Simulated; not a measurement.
Values are calculated unless marked as measured or tabulated.
Og XIII, 106 electrons, occupied as [Xe] 4f14 5d10 5f14 6s1 6p6 6d7 (not the ground configuration).

Code: a radial shooting solver on a logarithmic mesh with Libxc functionals. Model: scalar-relativistic Kohn-Sham, PBEsol, spin-polarised, spherical densities, finite nucleus; open shells are filled with parallel spins first (spin-orbit coupling, left out, can overturn this in heavy ions); Fermi nuclear charge, rms radius 6.14 fm (estimated from 0.836 A^(1/3) + 0.57 fm).

Energy parts (Ry):
part                        energy
total                 -108198.4409
kinetic                150972.8539
electron-nucleus      -293835.3690
Hartree                 36138.5310
exchange-correlation    -1474.4568

Orbitals (lengths in bohr, moments of r in powers of bohr; <r^-3> diverges for s and p1/2; r(90%) holds 90 % of the orbital's charge):
| orbital | occ. | eigenvalue (Ry) | r(90%) | <r^-3> | <r^2> |
|---|---|---|---|---|---|
| 1s up | 1 | -16376.65 | 0.0170 | - | 0.0001153 |
| 1s down | 1 | -16376.63 | 0.0170 | - | 0.0001153 |
| 2s up | 1 | -3440.023 | 0.0591 | - | 0.001665 |
| 2s down | 1 | -3439.994 | 0.0591 | - | 0.001665 |
| 2p up | 3 | -2478.837 | 0.0640 | 150900 | 0.001858 |
| 2p down | 3 | -2478.810 | 0.0640 | 150900 | 0.001858 |
| 3s up | 1 | -945.1552 | 0.145 | - | 0.01098 |
| 3s down | 1 | -945.1364 | 0.145 | - | 0.01098 |
| 3p up | 3 | -690.7093 | 0.164 | 40680 | 0.01390 |
| 3p down | 3 | -690.6911 | 0.164 | 40680 | 0.01390 |
| 3d up | 5 | -553.5221 | 0.157 | 3268 | 0.01202 |
| 3d down | 5 | -553.4985 | 0.157 | 3268 | 0.01202 |
| 4s up | 1 | -288.2135 | 0.298 | - | 0.04897 |
| 4s down | 1 | -288.1844 | 0.298 | - | 0.04897 |
| 4p up | 3 | -206.0858 | 0.343 | 12100 | 0.06464 |
| 4p down | 3 | -206.0571 | 0.343 | 12100 | 0.06463 |
| 4d up | 5 | -154.0468 | 0.363 | 923.1 | 0.06997 |
| 4d down | 5 | -154.0143 | 0.363 | 923.1 | 0.06996 |
| 4f up | 7 | -107.9646 | 0.353 | 216.5 | 0.06236 |
| 4f down | 7 | -107.9338 | 0.353 | 216.6 | 0.06234 |
| 5s up | 1 | -89.73081 | 0.571 | - | 0.1848 |
| 5s down | 1 | -89.67556 | 0.571 | - | 0.1848 |
| 5p up | 3 | -61.92185 | 0.674 | 3620 | 0.2555 |
| 5p down | 3 | -61.86577 | 0.673 | 3621 | 0.2553 |
| 5d up | 5 | -42.49648 | 0.765 | 249.7 | 0.3217 |
| 5d down | 5 | -42.42794 | 0.764 | 250.1 | 0.3209 |
| 6s up | 1 | -29.70928 | 1.10 | - | 0.6966 |
| 6s down | 0 | -29.52827 | 1.10 | - | 0.6934 |
| 5f up | 7 | -25.01282 | 0.895 | 46.63 | 0.4195 |
| 5f down | 7 | -24.91743 | 0.892 | 46.89 | 0.4169 |
| 6p up | 3 | -21.27781 | 1.35 | 918.1 | 1.030 |
| 6p down | 3 | -21.04173 | 1.34 | 924.2 | 1.028 |
| 6d up | 5 | -15.07993 | 1.63 | 54.94 | 1.488 |
| 6d down | 2 | -14.83551 | 1.63 | 54.74 | 1.495 |

The highest occupied level is 6d down at -201.85 eV. The configuration is held as typed, so some empty levels lie below it. Spin moment in Bohr magnetons: 4. The electron density at the nucleus is 7.169e+07 e/bohr^3 (large components only). The density falls to 0.001 e/bohr^3 at r = 2.46 bohr.

Timing: the run behind this took 0.36 s on one thread (processor not recorded).
